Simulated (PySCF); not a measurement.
The multiplicity was assumed; other spin states weren't computed.

Delta-SCF ions had no search for a lower state. 

Cartesian coordinates (Å):
```xyz
4

Mg     1.2203     0.0037     0.0058
O     -0.0044     1.4304     0.0009
Mg    -1.2204    -0.0037    -0.0059
O      0.0044    -1.4304    -0.0008
```
Charge 0, spin multiplicity 1.

Problem. Estimate the total energy, vertical electron affinity (Delta-SCF) and vertical ionisation energy (Delta-SCF) that CAM-B3LYP-D3(BJ)/def2-SVP // B3LYP-D3(BJ)/def2-SVP in PySCF 2.14.0 returns for this input.

Solution. 
* **total energy**: -550.3337 Ha
* **vertical electron affinity (Delta-SCF)**: 1.20 eV
* **vertical ionisation energy (Delta-SCF)**: 7.81 eV
